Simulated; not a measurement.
Values are calculated unless marked as measured or tabulated.
Sr2+, configuration [Kr]. Level of theory: scalar-relativistic Kohn-Sham, Wu-Cohen GGA, spin-unpolarised, spherical densities, finite nucleus; Fermi nuclear charge, rms radius 4.224 fm (a radial shooting solver on a logarithmic mesh with Libxc functionals).

Local quantities along the radius. ELF = 1/(1 + alpha^2) is the electron localisation function; alpha = (tau - tau_W)/tau_unif compares the Pauli kinetic energy density with that of the uniform gas. tau is taken from the large components.

```
   r/bohr * ELF (the largest magnitude, 1, reaches the edge; | marks zero)
  0.00313 |                                                      *
 0.004141 |                                                      *
 0.005524 |                                                      *
 0.007367 |                                                      *
 0.009826 |                                                      *
  0.01311 |                                                      *
  0.01748 |                                                      *
  0.02331 |                                                    *
  0.03109 |                                               *
  0.04114 |                                *
  0.05487 |                 *
  0.07319 |                    *
  0.09761 |                                   *
   0.1302 |                                          *
   0.1736 |                                *
   0.2316 |              *
   0.3089 |                        *
   0.4087 |                                        *
   0.5451 |                                        *
   0.7271 |                   *
   0.9697 |            *
    1.293 |                                        *
    1.725 |                                              *
    2.301 |                                   *
    3.069 |         *
     4.06 |*
    5.416 *
```

On this mesh the ELF has minima near r = 0.063, 0.23, 0.84 bohr, which separate the shells, and maxima near 0.13 (0.78), 0.47 (0.78), 1.7 (0.85).

Timing: the calculation behind this took 0.09 s of wall time on one thread (processor not recorded).
